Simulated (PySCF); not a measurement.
C3H6O, charge +1, doublet, geometry from GFN2-xTB (a state made from the parent by changing its charge; the spin is typed, not shown lowest). Base run: HF/STO-3G in PySCF.

Input for PySCF:
```python
from pyscf import gto, scf

mol = gto.Mole()
mol.atom = '''
    C    -1.185976   -0.144413   -0.713737
    C    -0.012713   -0.003753    0.242234
    C     1.255795    0.165764   -0.577458
    O    -0.075849   -0.023178    1.413201
    H    -1.302585   -1.216449   -0.902094
    H    -1.036215    0.370900   -1.659441
    H    -2.069112    0.238182   -0.193805
    H     2.088288   -0.171099    0.047009
    H     1.229215   -0.377623   -1.519424
    H     1.354563    1.235928   -0.784094
'''
mol.basis = 'sto-3g'
mol.charge = 1
mol.spin = 1
mol.verbose = 4
mol.build()

mf = scf.UHF(mol)
mf.kernel()
```

The base run was repeated with changes; each row names its change, and settings that it needs were set with it.

```json
[
 {"change": "base", "basis functions": "26", "E (Eh)": "-189.29128", "HOMO (eV)": "-19.08"},
 {"change": "basis = cc-pVDZ-DK; relativity = none", "basis functions": "86", "E (Eh)": "-191.65383", "HOMO (eV)": "-19.62"},
 {"change": "basis = jorge-DZP-DKH; relativity = spin-free X2C; nucleus = Gaussian (with mol.nucmod = 'G')", "basis functions": "90", "E (Eh)": "-191.77187", "HOMO (eV)": "-19.64"},
 {"change": "basis = x2c-SVPall; relativity = none", "basis functions": "86", "E (Eh)": "-191.49486", "HOMO (eV)": "-19.80"},
 {"change": "basis = cc-pVDZ-DK; relativity = spin-free X2C", "basis functions": "86", "E (Eh)": "-191.75674", "HOMO (eV)": "-19.62"},
 {"change": "basis = jorge-DZP-DKH; relativity = none", "basis functions": "90", "E (Eh)": "-191.67081", "HOMO (eV)": "-19.65"},
 {"change": "basis = cc-pVDZ-DK; relativity = spin-free X2C; nucleus = Gaussian (with mol.nucmod = 'G')", "basis functions": "86", "E (Eh)": "-191.75671", "HOMO (eV)": "-19.62"},
 {"change": "basis = x2c-SVPall; relativity = spin-free X2C; nucleus = Gaussian (with mol.nucmod = 'G')", "basis functions": "86", "E (Eh)": "-191.59200", "HOMO (eV)": "-19.79"},
 {"change": "basis = x2c-SVPall; relativity = spin-free X2C", "basis functions": "86", "E (Eh)": "-191.59202", "HOMO (eV)": "-19.79"},
 {"change": "basis = jorge-DZP-DKH; relativity = spin-free X2C", "basis functions": "90", "E (Eh)": "-191.77189", "HOMO (eV)": "-19.64"}
]
```

Total energies compare only within one method and basis.

Open shells are given as the SCF converged; they aren't shown to be the lowest states, and a large step between rows can be another state.

Basis sets contracted for a relativistic Hamiltonian are a mismatch without it, so the rows without relativity aren't non-relativistic limits. No row has spin-orbit coupling; sets with core potentials leave out the core electrons.
